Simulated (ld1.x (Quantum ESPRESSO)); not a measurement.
## LDA (PZ) PAW dataset for cadmium (Cd), scalar-relativistic all-electron reference.

Input for ld1.x (Quantum ESPRESSO) 7.5:

```
&input
   title='Cd', zed=48., rel=1, dft='PZ', iswitch=3,
   config='[Kr] 4d10 5s2 5p0',
   nld=3, rlderiv=2.05, eminld=-7.0, emaxld=5.0, deld=0.02
 /
 &inputp
   pseudotype=3, lpaw=.true., tm=.true., lloc=-2, rcloc=1.50,
   nlcc=.true., new_core_ps=.true., rcore=1.35,
   which_augfun='BESSEL', rmatch_augfun=1.20,
   file_pseudopw='Cd.UPF', file_wfcaegen='ae.wfc', file_wfcncgen='nc.wfc', file_beta='beta', file_chi='chi', file_wfcusgen='us.wfc'
 /
6
5S  1  0   2.00   0.00  1.55  1.90  0.0
5S  1  0   0.00   3.20  1.55  1.90  0.0
4P  2  1   6.00   0.00  1.30  1.50  0.0
5P  3  1   0.00   0.00  1.30  1.50  0.0
4D  3  2  10.00   0.00  1.20  1.50  0.0
4D  3  2   0.00  -0.40  1.20  1.50  0.0
 &test
   configts(1)='4p6 4d10 5s2 5p0'
 /
```

Command:

```bash
ld1.x < Cd.in > Cd.out
```

Resulting log (shortened: banner, matrices, multipoles, cross overlaps and the repeated all-electron block are left out):

```
[... start of the log left out ...]
       (This warning will only be printed once per wavefunction)

       Zero norm: self consistency problem; state:  3 (l=  0, j=0.0)

       Warning: n=3, l=2 expected 0 nodes, found 1
       Setting wfc to zero for this iteration
       (This warning will only be printed once per wavefunction)

       Zero norm: self consistency problem; state:  3 (l=  0, j=0.0)
       Zero norm: self consistency problem; state:  3 (l=  0, j=0.0)
       Zero norm: self consistency problem; state:  3 (l=  0, j=0.0)
       Zero norm: self consistency problem; state:  3 (l=  0, j=0.0)
       Zero norm: self consistency problem; state:  3 (l=  0, j=0.0)
       Zero norm: self consistency problem; state:  3 (l=  0, j=0.0)
       Zero norm: self consistency problem; state:  3 (l=  0, j=0.0)
       Zero norm: self consistency problem; state:  3 (l=  0, j=0.0)
       Zero norm: self consistency problem; state:  3 (l=  0, j=0.0)
       Zero norm: self consistency problem; state:  3 (l=  0, j=0.0)
       Zero norm: self consistency problem; state:  3 (l=  0, j=0.0)
       Zero norm: self consistency problem; state:  3 (l=  0, j=0.0)
       Zero norm: self consistency problem; state:  3 (l=  0, j=0.0)
       Zero norm: self consistency problem; state:  3 (l=  0, j=0.0)
       Zero norm: self consistency problem; state:  3 (l=  0, j=0.0)
       Zero norm: self consistency problem; state:  3 (l=  0, j=0.0)
       Zero norm: self consistency problem; state:  3 (l=  0, j=0.0)
       Zero norm: self consistency problem; state:  3 (l=  0, j=0.0)
       Zero norm: self consistency problem; state:  3 (l=  0, j=0.0)
       Zero norm: self consistency problem; state:  3 (l=  0, j=0.0)
       Zero norm: self consistency problem; state:  3 (l=  0, j=0.0)

 %%%%%%%%%%%%%%%%%%%%%%%%%%%%%%%%%%%%%%%%%%%%%%%%%%%%%%%%%%%%%%%%%%%%%%%%%%%%%%
     Error in routine run_pseudo (1):
     Errors in PS-KS equation
 %%%%%%%%%%%%%%%%%%%%%%%%%%%%%%%%%%%%%%%%%%%%%%%%%%%%%%%%%%%%%%%%%%%%%%%%%%%%%%

     stopping ...
```

The run stopped because the pseudo-atom solver did not find the valence states with the expected number of nodes, which is the usual sign of a ghost state.

The run took about 0.91 s on one core of a shared server CPU.
